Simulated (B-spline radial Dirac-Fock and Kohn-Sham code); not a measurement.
Method: Dirac-Fock ΔSCF + Breit + QED. Computed with a radial B-spline solver. Free neutral atoms.

Question: Order these X-ray lines by photon energy, lowest first.
A. No Lβ15
B. Es Lβ2
C. Pa Lβ1
D. Cf Lγ5
E. I Kβ3
F. Po Lβ4

Answer: F (13084.6 eV), C (16702.7 eV), B (19412.8 eV), A (20701.7 eV), D (23286.9 eV), E (32233.7 eV).
